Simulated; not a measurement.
Values are calculated unless marked as measured or tabulated.
Fractional charge and spin in the 7s shell of hassium: the spin-up occupation runs from 0 to 1 and the spin-down occupation from 0 to 1; the fullest corner is Hs, [Rn] 5f14 6d(up 3, down 3) 7s(up 1, down 1). Level of theory: scalar-relativistic Kohn-Sham, SCAN, spin-polarised, spherical densities, finite nucleus; meta-GGA in the generalised Kohn-Sham scheme; Fermi nuclear charge, rms radius of each element as measured or else 0.836 A^(1/3) + 0.57 fm (a radial shooting solver on a logarithmic mesh with Libxc functionals). Energy (eV) minus the two flat planes that join the four corners (they meet along the diagonal where the two added fractions sum to one electron); zero is where a piecewise linear energy would lie.

down \ up       0    0.25     0.5    0.75       1
0           0.000  -0.674  -0.911  -0.700   0.000
0.25       -0.674  -0.812  -0.521   0.202  -0.600
0.5        -0.911  -0.521   0.284  -0.491  -0.805
0.75       -0.700   0.202  -0.491  -0.775  -0.616
1           0.000  -0.600  -0.805  -0.616   0.000

Corners above the fullest one (they belong to Hs+ and the next ion): (up 1, down 0) 11.536 eV, (up 0, down 1) 11.536 eV, (up 0, down 0) 31.083 eV. With half an added electron in each spin the energy lies 0.284 eV from the planes, and with half an added electron in spin up alone -0.911 eV. The planes are only a guide here: the flat-plane condition holds for ground states with one frontier orbital, while this shell lies below other occupied shells, so the corners above the fullest one are inner-hole states and not the ground states of those ions.

Timing: 15 timed runs behind this needed 0.43 to 0.44 s of wall time each (median 0.43 s), on one thread (processor not recorded).
